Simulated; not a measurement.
Reaction (ligand exchange at the Si–N bond): `C[Si](N)(F)Cl` + H₂S → `C[Si](F)(S)Cl` + NH₃

Calculated with an electronic-structure code (gas phase, PBE0-D4/def2-TZVP geometries, no zero-point term in ΔE). CCSD(T)/CBS adds triple-zeta CCSD(T) − MP2 to the extrapolated MP2 energy (def2 sets, frozen cores). This one scheme is used for every species. Each species was taken in one conformer, which may not be the lowest.

`C[Si](N)(F)Cl`:

```xyz
10

C     0.706   -1.157   -0.420
Si   -0.492    0.235   -0.263
N    -0.150    1.224    1.066
F    -1.958   -0.403   -0.217
Cl   -0.493    1.447   -1.914
H     1.717   -0.779   -0.578
H     0.435   -1.800   -1.259
H     0.702   -1.767    0.487
H    -0.505    2.165    1.122
H     0.038    0.835    1.975
```

H₂S:

```xyz
3

S    -0.082    0.041   -0.613
H    -0.613    0.679    0.441
H     0.696   -0.720    0.172
```

`C[Si](F)(S)Cl`:

Cartesian coordinates in Å:
```
C 1.017 0.623 -0.031
Si -0.318 -0.610 0.278
F 0.024 -1.920 -0.562
S -2.271 0.061 -0.189
Cl -0.391 -1.144 2.246
H 1.986 0.197 0.239
H 1.043 0.900 -1.087
H 0.849 1.523 0.562
H -1.939 0.370 -1.456
```

NH₃:

Cartesian coordinates in Å:
```
N 0.070 -0.131 0.240
H -0.813 -0.464 -0.129
H -0.022 0.869 0.371
H 0.765 -0.273 -0.482
```

| species | CCSD/CBS(def2) energy (Eh) |
| --- | --- |
| `C[Si](N)(F)Cl` | -944.56193 |
| H₂S | -398.96478 |
| `C[Si](F)(S)Cl` | -1287.02114 |
| NH₃ | -56.50119 |

Problem. Work out ΔE.

Solution. ΔE = (-1287.02114) + (-56.50119) − (-944.56193) − (-398.96478) = 0.00438 Eh = +11.5 kJ/mol. CCSD(T)/CBS gives +8.3 kJ/mol.

Problem. What do rigid-rotor, harmonic-oscillator terms from PBE0-D4/def2-TZVP frequencies (298.15 K, 1 bar) make of the CCSD(T)/CBS value? (Estimate.)

Solution. The program gave: ΔZPE = +7.8 kJ/mol, ΔH = +16.3 kJ/mol, ΔS = -5 J/(mol·K), ΔG = +17.9 kJ/mol.

Largest T1 diagnostic among the species: 0.011.

Leaving LDA and LC-ωPBE aside and taking each functional with its dispersion term where it has one, the values, not all of them listed here, spread over 17.8 kJ/mol, from revPBE-D4 to CAM-B3LYP-D4. LDA lies +7.7 kJ/mol from PBE without D4. From PBE to PBE0 (25 % exact exchange), in def2-TZVPP and without D4, ΔE moves by +4.0 kJ/mol. In def2-TZVPP, CCSD(T) changes the Hartree–Fock value by −11.9 kJ/mol (the triples alone add −3.2 kJ/mol) and MP2 changes it by −15.6 kJ/mol.

Wall-clock times of runs on species here (3 to 10 atoms): LC-wPBE/def2-TZVPP single point, 0.75 s on 2 threads; PBE-D4/def2-TZVPP single point (4 runs), 0.2 to 3.6 s each on 2 to 4 threads; PBE0-D4/def2-TZVPP single point (4 runs), 0.25 to 7 s each on 2 to 4 threads; B3LYP-D4/def2-TZVPP single point (4 runs), 0.25 to 10 s each on 2 to 4 threads; PBE0-D4/def2-TZVP relaxation (4 runs), 0.6 to 48 s each on 2 to 4 threads; PBE0-D4/def2-TZVP vibrational analysis (4 runs), 2.9 s to 3.5 min each on 2 to 4 threads. The processor was AMD EPYC 7R13 (where recorded). Some hosts were shared with other jobs. The program was a development build.
